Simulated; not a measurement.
Values are calculated unless marked as measured or tabulated.
Species: neutral copernicium. Configuration: [Rn] 5f14 6d10 7s1 7p1 (a chosen configuration; the ground configuration is not known).

Code: a radial shooting solver on a logarithmic mesh with Libxc functionals. Model: scalar-relativistic Kohn-Sham, PBE, spin-polarised, spherical densities, finite nucleus; open shells are filled with parallel spins first (spin-orbit coupling, left out, can overturn this in heavy ions); Fermi nuclear charge, rms radius 6.07 fm (estimated from 0.836 A^(1/3) + 0.57 fm).

Energy parts (Ry):
| part | energy |
|---|---|
| total | -93817.5326 |
| kinetic | 124140.7407 |
| electron-nucleus | -250012.2390 |
| Hartree | 33419.1256 |
| exchange-correlation | -1365.1599 |

Orbitals (lengths in bohr, moments of r in powers of bohr; <r^-3> diverges for s and p1/2; r(90%) holds 90 % of the orbital's charge):
| orbital | occ. | eigenvalue (Ry) | <r^4> | <r^-3> | <r^2> | r(90%) |
|---|---|---|---|---|---|---|
| 1s up | 1 | -14122.72 | 6.223e-08 | - | 0.0001407 | 0.0187 |
| 1s down | 1 | -14122.72 | 6.223e-08 | - | 0.0001407 | 0.0187 |
| 2s up | 1 | -2874.659 | 7.572e-06 | - | 0.002044 | 0.0652 |
| 2s down | 1 | -2874.658 | 7.572e-06 | - | 0.002044 | 0.0652 |
| 2p up | 3 | -2160.142 | 9.213e-06 | 116100 | 0.002131 | 0.0684 |
| 2p down | 3 | -2160.142 | 9.213e-06 | 116100 | 0.002131 | 0.0684 |
| 3s up | 1 | -770.0424 | 0.0002699 | - | 0.01331 | 0.159 |
| 3s down | 1 | -770.0416 | 0.0002699 | - | 0.01331 | 0.159 |
| 3p up | 3 | -579.4265 | 0.0004015 | 30560 | 0.01600 | 0.176 |
| 3p down | 3 | -579.4258 | 0.0004015 | 30560 | 0.01600 | 0.176 |
| 3d up | 5 | -463.5641 | 0.0003246 | 2681 | 0.01369 | 0.167 |
| 3d down | 5 | -463.5635 | 0.0003246 | 2681 | 0.01369 | 0.167 |
| 4s up | 1 | -219.5753 | 0.005038 | - | 0.05948 | 0.328 |
| 4s down | 1 | -219.5743 | 0.005038 | - | 0.05948 | 0.328 |
| 4p up | 3 | -157.9036 | 0.008207 | 8871 | 0.07541 | 0.371 |
| 4p down | 3 | -157.9025 | 0.008207 | 8871 | 0.07541 | 0.371 |
| 4d up | 5 | -113.8243 | 0.009999 | 733.9 | 0.08139 | 0.392 |
| 4d down | 5 | -113.8231 | 0.009999 | 733.9 | 0.08139 | 0.392 |
| 4f up | 7 | -72.89842 | 0.009096 | 172.2 | 0.07360 | 0.384 |
| 4f down | 7 | -72.89725 | 0.009096 | 172.2 | 0.07360 | 0.384 |
| 5s up | 1 | -56.70031 | 0.07297 | - | 0.2296 | 0.637 |
| 5s down | 1 | -56.69887 | 0.07297 | - | 0.2296 | 0.637 |
| 5p up | 3 | -36.19954 | 0.1338 | 2530 | 0.3087 | 0.742 |
| 5p down | 3 | -36.19785 | 0.1338 | 2530 | 0.3087 | 0.742 |
| 5d up | 5 | -20.17295 | 0.2302 | 184.7 | 0.3968 | 0.852 |
| 5d down | 5 | -20.17045 | 0.2302 | 184.7 | 0.3968 | 0.852 |
| 5f up | 7 | -5.52407 | 0.5748 | 31.38 | 0.5854 | 1.07 |
| 5f down | 7 | -5.52098 | 0.5737 | 31.39 | 0.5852 | 1.07 |
| 6s up | 1 | -10.15934 | 1.287 | - | 0.9580 | 1.30 |
| 6s down | 1 | -10.15616 | 1.285 | - | 0.9577 | 1.30 |
| 6p up | 3 | -4.68927 | 3.397 | 498.9 | 1.526 | 1.67 |
| 6p down | 3 | -4.68265 | 3.357 | 500.4 | 1.519 | 1.66 |
| 6d up | 5 | -0.78882 | 22.14 | 19.61 | 3.507 | 2.64 |
| 6d down | 5 | -0.75098 | 20.68 | 20.26 | 3.402 | 2.59 |
| 7s up | 1 | -0.85902 | 66.96 | - | 6.545 | 3.52 |
| 7s down | 0 | -0.78513 | 66.31 | - | 6.494 | 3.51 |
| 7p up | 1 | -0.17307 | 764.9 | 26.30 | 20.38 | 6.47 |

The highest occupied level is 7p up at -2.355 eV. The configuration is held as typed, so some empty levels lie below it. Spin moment in Bohr magnetons: 2. The electron density at the nucleus is 4.054e+07 e/bohr^3 (large components only). Summed over all electrons, <r^2> = 89.68 bohr^2, which gives a Langevin (diamagnetic) susceptibility term of -71 x 10^-6 cm^3/mol. The density falls to 0.001 e/bohr^3 at r = 4.63 bohr.

The calculation behind this took 0.4 s of wall time on one thread (processor not recorded).
